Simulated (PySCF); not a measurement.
## Structure from 2D NMR

Compound of formula C$_{7}$H$_{9}$O$_{2}$P. Correlations simulated from computed shifts and the bond graph:

HSQC (one-bond C–H):
| δH | δC |
| --- | --- |
| 6.57 | 130.0 |
| 5.84 | 137.2 |
| 5.76 | 137.2 |
| 2.82 | 37.6 |
| 2.19 | 13.9 |

COSY cross peaks (H two or three bonds apart, from the bond graph; peaks can be absent where the dihedral angle is near 90°):
| δH | δH |
| --- | --- |
| 6.57 | 5.84 |
| 6.57 | 5.76 |
| 5.84 | 5.76 |

HMBC (two and three bonds, from the bond graph):
| δH | δC |
| --- | --- |
| 6.57 | 158.1, 154.6, 137.2 |
| 5.84 | 154.6, 130.0 |
| 5.76 | 154.6, 130.0 |
| 2.82 | 223.2 |
| 2.19 | 158.1, 154.6 |

Carbons without hydrogens: δ 223.2, 158.1, 154.6.

Theoretical values (PySCF): shieldings: GIAO B3LYP/pcSseg-1, coordinates at the PBE0-D3(BJ)/def2-SVP level. Averaged over atoms made equivalent by symmetry, fast rotation or ring inversion, non-relativistic Hamiltonian, in vacuum, one conformer.

Referencing at the same level of theory: 1H (31.38 ppm), 13C (179.24 ppm) against TMS.

Exchangeable hydrogens are left out of these lists.

Q: Work out the connectivity.

A: `C=CC1=C(C)[P@]1(=O)C(C)=O`.

Atoms are numbered as in `[CH2:1]=[CH:2][C:3]1=[C:4]([CH3:5])[P@:6]1(=[O:7])[C:8]([CH3:9])=[O:10]`; H(Xn) means a hydrogen on atom n. Ha(C1) is cis to C3; Hb(C1) is trans to C3.

- δC 223.2 is C8, a carbonyl carbon.
- δC 158.1 is C4, a fully substituted alkene carbon.
- δC 154.6 is C3, a fully substituted alkene carbon.
- δC 137.2 is C1, a terminal =CH2 carbon (δH 5.76, 5.84).
- δC 130.0 is C2, an alkene CH (δH 6.57).
- δC 37.6 is C9, a methyl carbon α to a carbonyl (δH 2.82).
- δC 13.9 is C5, an allylic methyl carbon (δH 2.19).
- HMBC from δH 6.57 reaches the proton-free carbons C4, C3.
- HMBC from δH 5.84 reaches the proton-free carbon C3.
- HMBC from δH 5.76 reaches the proton-free carbon C3.
- HMBC from δH 2.82 reaches the proton-free carbon C8.
- COSY links 6.57–5.84, 6.57–5.76, 5.84–5.76.

The shifts were computed for this structure.

Shifts are as computed. Against solution values, carbons near 30 ppm lie about +2 ppm off and those near 130 ppm about +6 ppm. Of 1211 compounds with measured shifts, 218 miss one by over three times the rms of a fit or turn the order of signals round; such compounds aren't used in these exercises.

The B3LYP/pcSseg-1 NMR shielding run behind this (19 atoms in its input) needed 45 s on one thread of Arm Neoverse V1, with a peak memory of 1.1 GiB. The host was shared with other jobs, which can slow a run.
